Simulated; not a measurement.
Program: an electronic-structure code.

Input:

```yaml
crystal:
  periodic: [false, false, false]
  atoms:
    - { symbol: C, position_ang: [-1.697518, 1.590851, 0.52602] }
    - { symbol: Al, position_ang: [-0.176783, 0.376746, 0.356771] }
    - { symbol: Si, position_ang: [1.575894, 0.075679, 2.049955] }
    - { symbol: O, position_ang: [-0.039669, -0.572709, -1.056842] }
    - { symbol: Si, position_ang: [0.086435, -1.532601, -2.39285] }
    - { symbol: H, position_ang: [-2.074114, 1.925572, -0.4545] }
    - { symbol: H, position_ang: [-1.463914, 2.480772, 1.133866] }
    - { symbol: H, position_ang: [-2.531013, 1.07024, 1.032893] }
    - { symbol: H, position_ang: [2.08033, -1.332376, 2.10036] }
    - { symbol: H, position_ang: [2.753225, 0.95561, 1.754734] }
    - { symbol: H, position_ang: [1.098087, 0.437105, 3.422411] }
    - { symbol: H, position_ang: [0.843595, -2.779773, -2.073849] }
    - { symbol: H, position_ang: [0.801979, -0.80626, -3.483556] }
    - { symbol: H, position_ang: [-1.269433, -1.918054, -2.886613] }
basis:
  gaussian: { orbitals: def2-SVP }
hamiltonian:
  xc: b3lyp
  dispersion: d4
neb:
  order_check: false
  images: 5
  f_tol: 0.03
  max_iterations: 8
  initial_path: linear
  final_atoms:
    - { symbol: C, position: [-1.78487477, 1.56523417, 0.70424632] }
    - { symbol: Al, position: [0.12938816, 1.37658193, 0.32934547] }
    - { symbol: Si, position: [1.36329008, -0.39801344, 1.40735875] }
    - { symbol: O, position: [0.56645264, -0.42096401, -0.26073413] }
    - { symbol: Si, position: [0.45665261, -1.5304638, -1.53673168] }
    - { symbol: H, position: [-2.35780266, 1.74007378, -0.22391375] }
    - { symbol: H, position: [-1.97740739, 2.42865209, 1.36491463] }
    - { symbol: H, position: [-2.20601309, 0.67297924, 1.19650079] }
    - { symbol: H, position: [0.97870244, 2.43529554, -0.49052958] }
    - { symbol: H, position: [2.78239082, -0.79721933, 1.12278778] }
    - { symbol: H, position: [0.76991915, -1.59704771, 2.09015049] }
    - { symbol: H, position: [-0.18825445, -2.7755293, -1.0356381] }
    - { symbol: H, position: [1.82534447, -1.83141504, -2.03944688] }
    - { symbol: H, position: [-0.370687, -0.89736211, -2.59951011] }
```

Run as:

```bash
$ dft run input.yaml --threads 2 --pin off --max-ram 3072MiB --backend cpu --events-out ev --progress --plain --runs-dir out
```

Problem. Does this input run?

Solution. The input was rejected before any iteration.

```
Error: 14 input errors — fix all and re-run
  1. invalid value for `neb.final_atoms`: atom 0 takes position alone, and under basis.gaussian position_ang alone
  2. invalid value for `neb.final_atoms`: atom 1 takes position alone, and under basis.gaussian position_ang alone
  3. invalid value for `neb.final_atoms`: atom 2 takes position alone, and under basis.gaussian position_ang alone
  4. invalid value for `neb.final_atoms`: atom 3 takes position alone, and under basis.gaussian position_ang alone
  5. invalid value for `neb.final_atoms`: atom 4 takes position alone, and under basis.gaussian position_ang alone
  6. invalid value for `neb.final_atoms`: atom 5 takes position alone, and under basis.gaussian position_ang alone
  7. invalid value for `neb.final_atoms`: atom 6 takes position alone, and under basis.gaussian position_ang alone
[...]
 12. invalid value for `neb.final_atoms`: atom 11 takes position alone, and under basis.gaussian position_ang alone
 13. invalid value for `neb.final_atoms`: atom 12 takes position alone, and under basis.gaussian position_ang alone
 14. invalid value for `neb.final_atoms`: atom 13 takes position alone, and under basis.gaussian position_ang alone
```

Timing: the B3LYP-D4/def2-SVP path search behind this (14 atoms in its input) lasted 0.02 s of wall time on 2 threads of Arm Neoverse V2. The host was shared, and the program was a development build.
